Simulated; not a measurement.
The numbers below are computed, except where a source is named.
All-electron atom: Zr II in [Ar] 3d10 4s2 4p4 4d2 5s1 5p2 (not the ground configuration). Level of theory: Dirac Kohn-Sham, exchange-only PBE, spin-unpolarised, spherical densities, point nucleus; open shells fill j = l - 1/2 first (a radial shooting solver on a logarithmic mesh with Libxc functionals).

Spin-orbit splittings of the eigenvalues, e(l+1/2) - e(l-1/2), with zeta = 2 splitting/(2l+1) and mean radii in bohr:

| shell | occ. | splitting (eV) | zeta (eV) | <r> j=l-1/2 | <r> j=l+1/2 |
|---|---|---|---|---|---|
| 2p | 6 | 85.90 | 57.27 | 0.1386 | 0.1430 |
| 3p | 6 | 13.69 | 9.126 | 0.4547 | 0.4652 |
| 3d | 10 | 2.504 | 1.002 | 0.4498 | 0.4533 |
| 4p | 4 | 1.965 | 1.310 | 1.294 | 1.321 |
| 4d | 2 | 0.2107 | 0.08428 | 1.774 | 1.786 |
| 5p | 2 | 0.2440 | 0.1627 | 3.655 | 3.729 |
| 5d | 0 | 0.01678 | 0.006712 | 6.241 | 6.270 |

Time and hardware: the calculation behind this took 0.13 s of wall time on one thread (processor not recorded).
